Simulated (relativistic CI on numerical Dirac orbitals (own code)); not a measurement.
Electric-dipole lines of Ts42+

Method of calculation: Dirac-Coulomb-Breit CI, KLI orbitals optimised for each configuration, a model potential for QED, unscaled Slater integrals (own radial code, finite nucleus).

Configuration list (outside the closed core [Kr] 4d10): 4f¹⁴5s²5p⁶5d⁷, 4f¹⁴5s²5p⁶5d⁶5f, 4f¹⁴5s²5p⁵5d⁸, 4f¹⁴5s²5p⁶5d⁶5g, 4f¹⁴5s²5p⁶5d⁶6s, 4f¹⁴5s²5p⁵5d⁷5f, 4f¹⁴5s5p⁶5d⁸, 4f¹⁴5s²5p⁶5d⁵5f6s, 4f¹⁴5s²5p⁶5d⁶6p, 4f¹⁴5s²5p⁵5d⁷5g, 4f¹⁴5s5p⁶5d⁷5f, 4f¹⁴5s²5p⁶5d⁵6s6p, 4f¹⁴5s²5p⁵5d⁷6s, 4f¹³5s²5p⁶5d⁸, 4f¹⁴5s²5p⁶5d⁵6s², 4f¹⁴5s²5p⁶5d⁴5f6s², 4f¹⁴5s²5p⁶5d⁴5g6s², 4f¹⁴5s²5p⁵5d⁵5f6s², 4f¹⁴5p⁶5d⁹, 4f¹⁴5p⁵5d¹⁰, 4f¹⁴5p⁵5d⁹5f. Double excitations out of closed p, d and f shells are left out; levels of such configurations are missing from the list, as are those of other unlisted configurations, and high levels can miss mixing partners. These lack a partner that the ground configuration has and come out too high: 4f¹⁴5s²5p⁵5d⁷5g, 4f¹⁴5s²5p⁵5d⁷6s, 4f¹³5s²5p⁶5d⁸.

```csv
λ vac (nm),Lower,Upper,A (s⁻¹),log gf,S velocity/length
3.8950,4f¹⁴5s²5p⁶5d⁷ ⁴F7/2 [4],4f¹⁴5s²5p⁶5d⁶5f ²D°5/2 [363],1.80e+12,0.39,0.78
3.9086,4f¹⁴5s²5p⁶5d⁷ ⁴P3/2 [6],4f¹⁴5s²5p⁶5d⁶5f ²F°5/2 [370],2.73e+12,0.57,0.79
3.9257,4f¹⁴5s²5p⁶5d⁷ ⁴F7/2 [4],4f¹⁴5s²5p⁶5d⁶5f ²G°9/2 [356],2.00e+12,0.66,0.78
3.9268,4f¹⁴5s²5p⁶5d⁷ ⁴F9/2 [5],4f¹⁴5s²5p⁶5d⁶5f ²H°11/2 [361],4.69e+12,1.11,0.80
3.9298,4f¹⁴5s²5p⁶5d⁷ ⁴F9/2 [1],4f¹⁴5s²5p⁶5d⁶5f ⁴D°7/2 [191],9.14e+12,1.23,0.74
3.9331,4f¹⁴5s²5p⁶5d⁷ ⁴F9/2 [1],4f¹⁴5s²5p⁶5d⁶5f ²G°9/2 [190],9.48e+12,1.34,0.75
3.9345,4f¹⁴5s²5p⁶5d⁷ ²D5/2 [3],4f¹⁴5s²5p⁶5d⁶5f ²P°3/2 [201],7.96e+12,0.87,0.75
3.9346,4f¹⁴5s²5p⁶5d⁷ ⁴P5/2 [7],4f¹⁴5s²5p⁶5d⁶5f ²P°3/2 [367],4.77e+12,0.65,0.77
3.9353,4f¹⁴5s²5p⁶5d⁷ ⁴P3/2 [6],4f¹⁴5s²5p⁶5d⁶5f ²D°3/2 [365],4.09e+12,0.58,0.77
3.9353,4f¹⁴5s²5p⁶5d⁷ ⁴F7/2 [4],4f¹⁴5s²5p⁶5d⁶5f ⁴F°7/2 [351],5.36e+12,1.00,0.76
3.9360,4f¹⁴5s²5p⁶5d⁷ ²P3/2 [2],4f¹⁴5s²5p⁶5d⁶5f ²P°1/2 [197],9.95e+12,0.67,0.74
3.9374,4f¹⁴5s²5p⁶5d⁷ ²D5/2 [3],4f¹⁴5s²5p⁶5d⁶5f ²D°5/2 [200],1.01e+13,1.15,0.75
3.9398,4f¹⁴5s²5p⁶5d⁷ ⁴F9/2 [1],4f¹⁴5s²5p⁶5d⁶5f ²H°11/2 [189],1.02e+13,1.45,0.78
3.9410,4f¹⁴5s²5p⁶5d⁷ ²P3/2 [2],4f¹⁴5s²5p⁶5d⁶5f ²D°5/2 [196],9.27e+12,1.11,0.76
3.9428,4f¹⁴5s²5p⁶5d⁷ ²D5/2 [3],4f¹⁴5s²5p⁶5d⁶5f ²F°7/2 [199],1.05e+13,1.29,0.76
3.9435,4f¹⁴5s²5p⁶5d⁷ ²P3/2 [2],4f¹⁴5s²5p⁶5d⁶5f ²P°3/2 [195],8.65e+12,0.91,0.73
3.9437,4f¹⁴5s²5p⁶5d⁷ ²H11/2 [9],4f¹⁴5s²5p⁶5d⁶5f ²I°13/2 [369],1.14e+13,1.57,0.80
3.9450,4f¹⁴5s²5p⁶5d⁷ ²D3/2 [12],4f¹⁴5s²5p⁶5d⁶5f ²F°5/2 [383],1.04e+13,1.16,0.76
3.9474,4f¹⁴5s²5p⁶5d⁷ ⁴P5/2 [7],4f¹⁴5s²5p⁶5d⁶5f ²D°5/2 [363],5.51e+12,0.89,0.74
3.9488,4f¹⁴5s²5p⁶5d⁷ ²F7/2 [10],4f¹⁴5s²5p⁶5d⁶5f ²G°9/2 [372],1.04e+13,1.38,0.77
3.9491,4f¹⁴5s²5p⁶5d⁷ ⁴P5/2 [7],4f¹⁴5s²5p⁶5d⁶5f ²F°7/2 [362],1.62e+12,0.48,0.76
3.9534,4f¹⁴5s²5p⁶5d⁷ ⁴F9/2 [1],4f¹⁴5s²5p⁶5d⁶5f ⁴F°9/2 [186],7.79e+11,0.26,0.77
3.9538,4f¹⁴5s²5p⁶5d⁷ ²F5/2 [11],4f¹⁴5s²5p⁶5d⁶5f ²G°7/2 [373],6.28e+12,1.07,0.76
3.9560,4f¹⁴5s²5p⁶5d⁷ ⁴F9/2 [5],4f¹⁴5s²5p⁶5d⁶5f ²G°9/2 [356],5.16e+12,1.08,0.74
3.9657,4f¹⁴5s²5p⁶5d⁷ ⁴F9/2 [5],4f¹⁴5s²5p⁶5d⁶5f ⁴F°7/2 [351],1.97e+12,0.57,0.79
3.9659,4f¹⁴5s²5p⁶5d⁷ ²H11/2 [9],4f¹⁴5s²5p⁶5d⁶5f ²H°11/2 [361],5.23e+12,1.17,0.73
3.9772,4f¹⁴5s²5p⁶5d⁷ ⁴F7/2 [4],4f¹⁴5s²5p⁶5d⁶5f ⁴G°9/2 [337],6.38e+12,1.18,0.77
3.9776,4f¹⁴5s²5p⁶5d⁷ ²F5/2 [11],4f¹⁴5s²5p⁶5d⁶5f ²F°5/2 [370],5.36e+12,0.88,0.74
3.9845,4f¹⁴5s²5p⁶5d⁷ ⁴F7/2 [4],4f¹⁴5s²5p⁶5d⁶5f ⁴D°5/2 [334],2.26e+12,0.51,0.73
3.9881,4f¹⁴5s²5p⁶5d⁷ ²P1/2 [8],4f¹⁴5s²5p⁶5d⁶5f ²D°3/2 [355],5.09e+12,0.69,0.75
3.9918,4f¹⁴5s²5p⁶5d⁷ ⁴F9/2 [5],4f¹⁴5s²5p⁶5d⁶5f ²H°11/2 [344],5.46e+12,1.19,0.78
3.9953,4f¹⁴5s²5p⁶5d⁷ ⁴P3/2 [6],4f¹⁴5s²5p⁶5d⁶5f ²F°5/2 [348],4.75e+12,0.83,0.74
3.9957,4f¹⁴5s²5p⁶5d⁷ ²H11/2 [9],4f¹⁴5s²5p⁶5d⁶5f ²G°9/2 [356],1.56e+12,0.57,0.74
3.9990,4f¹⁴5s²5p⁶5d⁷ ²F7/2 [10],4f¹⁴5s²5p⁶5d⁶5f ²F°7/2 [362],5.32e+12,1.01,0.72
3.9996,4f¹⁴5s²5p⁶5d⁷ ⁴F9/2 [5],4f¹⁴5s²5p⁶5d⁶5f ⁴D°7/2 [340],4.09e+12,0.89,0.71
4.0207,4f¹⁴5s²5p⁶5d⁷ ²D3/2 [12],4f¹⁴5s²5p⁶5d⁶5f ²D°3/2 [377],4.78e+12,0.67,0.69
4.0231,4f¹⁴5s²5p⁶5d⁷ ⁴P5/2 [7],4f¹⁴5s²5p⁶5d⁶5f ⁴D°7/2 [340],3.93e+12,0.88,0.75
4.0322,4f¹⁴5s²5p⁶5d⁷ ²H11/2 [9],4f¹⁴5s²5p⁶5d⁶5f ²H°11/2 [344],3.55e+12,1.02,0.69
4.0491,4f¹⁴5s²5p⁶5d⁷ ²H11/2 [9],4f¹⁴5s²5p⁶5d⁶5f ⁴G°9/2 [337],2.04e+12,0.70,0.74
4.5682,4f¹⁴5s²5p⁶5d⁷ ²H9/2 [15],4f¹⁴5s²5p⁶5d⁶5f ²F°7/2 [380],1.87e+12,0.67,0.71
4.7999,4f¹⁴5s²5p⁶5d⁷ ²H11/2 [9],4f¹⁴5s²5p⁶5d⁶5f ⁴G°11/2 [183],9.02e+11,0.57,0.72
4.8470,4f¹⁴5s²5p⁶5d⁷ ⁴F9/2 [5],4f¹⁴5s²5p⁶5d⁶5f ⁴H°11/2 [164],6.80e+11,0.46,0.75
4.8556,4f¹⁴5s²5p⁶5d⁷ ²H11/2 [9],4f¹⁴5s²5p⁶5d⁶5f ²K°13/2 [174],8.26e+11,0.61,0.77
4.8658,4f¹⁴5s²5p⁶5d⁷ ⁴F9/2 [1],4f¹⁴5s²5p⁶5d⁶5f ⁴G°11/2 [47],7.73e+11,0.52,0.75
4.8969,4f¹⁴5s²5p⁶5d⁷ ⁴F9/2 [1],4f¹⁴5s²5p⁶5d⁶5f ²G°9/2 [46],6.66e+11,0.38,0.82
```

Terms are leading LS components. Brackets give the number of a level in order of energy, since labels repeat. The list gives strong lines, with weight on those to low levels, among the lowest 400 of 8765 levels, so that lines to higher ones, which can be the strongest, are missing. Levels whose partners in the same complex of configurations lie outside the list can be far off, and so can their lines. Rates are taken at the computed energies, electric ones in the length gauge. A velocity-to-length ratio far from 1 marks an uncertain rate.

At this charge energies of transitions that change n are usually good to better than 1 %, and those within a shell (Δn = 0) to a few per cent.

LS names give the leading component of a level, which can be under half, so a name can repeat, a term be missing and a line seem to break the LS rules.

Time and hardware: the calculation behind this took 8.1 s (wall time) on one thread of AMD EPYC 9R45 (Zen 5). The host was shared, so the time is rough.
